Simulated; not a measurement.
Al(SMe2)Me3 (C₅H₁₅AlS), relaxed as a singlet with RKS PBE-D4/def2-SVP, starting from the GFN2-xTB geometry. Force threshold 0.02 eV/Å.

Start:

```xyz
22

Al    0.850    0.114    0.658
S    -1.239   -1.105   -0.266
C    -0.776   -1.011   -2.015
C    -2.335    0.333   -0.160
H    -0.250   -0.081   -2.210
H    -1.672   -1.088   -2.623
H    -0.122   -1.854   -2.212
H    -1.756    1.248   -0.252
H    -3.086    0.265   -0.942
H    -2.810    0.294    0.814
C     1.091    1.624   -0.653
H     1.658    2.385   -0.102
H     0.241    2.162   -1.088
H     1.739    1.338   -1.492
C     2.032   -1.486    0.440
H     3.011   -1.314    0.900
H     2.242   -1.770   -0.598
H     1.628   -2.381    0.929
C     0.004    0.519    2.426
H     0.782    0.732    3.168
H    -0.574   -0.317    2.838
H    -0.659    1.392    2.441
```

```json
{"step": "1", "energy (eV)": "-22837.5545", "largest force component (eV/Å)": "0.671", "SCF passes": "20"}
{"step": "2", "energy (eV)": "-22837.7238", "largest force component (eV/Å)": "0.179", "SCF passes": "18"}
{"step": "3", "energy (eV)": "-22837.7426", "largest force component (eV/Å)": "0.223", "SCF passes": "17"}
{"step": "4 (rejected)", "energy (eV)": "-22837.7405", "largest force component (eV/Å)": "0.397", "SCF passes": "18"}
{"step": "5", "energy (eV)": "-22837.7533", "largest force component (eV/Å)": "0.077", "SCF passes": "18"}
{"step": "6", "energy (eV)": "-22837.7563", "largest force component (eV/Å)": "0.047", "SCF passes": "17"}
{"step": "7", "energy (eV)": "-22837.7574", "largest force component (eV/Å)": "0.016", "SCF passes": "19"}
{"step": "8", "energy (eV)": "-22837.7577", "largest force component (eV/Å)": "0.071", "SCF passes": "18"}
{"step": "9", "energy (eV)": "-22837.7581", "largest force component (eV/Å)": "0.018", "SCF passes": "20"}
```

Force components are those of the run's own axes.

End:

```xyz
22

Al    0.834    0.060    0.689
S    -1.224   -0.986   -0.342
C    -0.807   -0.998   -2.114
C    -2.419    0.384   -0.279
H    -0.428   -0.008   -2.430
H    -1.693   -1.291   -2.709
H    -0.010   -1.754   -2.243
H    -1.961    1.320   -0.655
H    -3.322    0.126   -0.866
H    -2.693    0.513    0.785
C     1.143    1.600   -0.543
H     1.956    2.239   -0.130
H     0.268    2.276   -0.665
H     1.479    1.301   -1.560
C     2.059   -1.498    0.519
H     3.061   -1.246    0.934
H     2.235   -1.812   -0.533
H     1.705   -2.391    1.079
C     0.060    0.472    2.477
H     0.855    0.856    3.154
H    -0.371   -0.420    2.982
H    -0.727    1.257    2.451
```

By distances, no bond broke or formed. The bond that changes most is Al1–S2, from 2.59 to 2.53 Å (atoms count from 1).

The force fell under the threshold at step 7, but the optimiser went on. No frequencies were taken in this run, so the end may be a saddle point.

It took 15 s on 2 threads of AMD EPYC 7R13 on a shared host and a share (18 GiB) of an NVIDIA H100 80GB HBM3, peak host memory 0.87 GiB.
